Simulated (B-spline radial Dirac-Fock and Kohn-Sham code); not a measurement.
These are calculated numbers from a B-spline atomic structure program; the model is Dirac-Fock ΔSCF + Breit + QED. Free neutral atoms.

Task: Order these X-ray lines by photon energy, lowest first.
A. Dy Kβ2''
B. Fm Kα1
C. Tb Kβ2''
D. At Kα2
E. Re Kβ3
F. Fr Kβ2''

Result: C (51668.2 eV), A (53445.7 eV), E (68987.2 eV), D (78942.2 eV), F (100114.9 eV), B (121052.9 eV).
